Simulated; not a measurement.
Family: H-ended zinc-blende InP [110] rods of face-fused cages. Gas-phase values, no solvent. Each species was relaxed from one start; no search for lower structures was made at this level. In the def2 sets, heavy atoms carry core potentials.

Calculation: PBE-D3(BJ)/def2-SVP. All candidates: neutral, multiplicity 1.

The LUMO is -2.15 eV. The vertical ionisation energy (Delta-SCF) comes out as 7.41 eV and the HOMO is -5.62 eV.

**Question.** Identify which member has these values.
A) In19P19H44 rod of 8 cages
B) In7P7H20 rod of 2 cages
C) In15P15H36 rod of 6 cages
D) In23P23H52 rod of 10 cages

**Answer.** B, In7P7H20 rod of 2 cages. The others give In23P23H52 rod of 10 cages: -3.74 eV, 5.74 eV, -4.43 eV; In19P19H44 rod of 8 cages: -3.52 eV, 5.99 eV, -4.62 eV; In15P15H36 rod of 6 cages: -3.25 eV, 6.30 eV, -4.85 eV
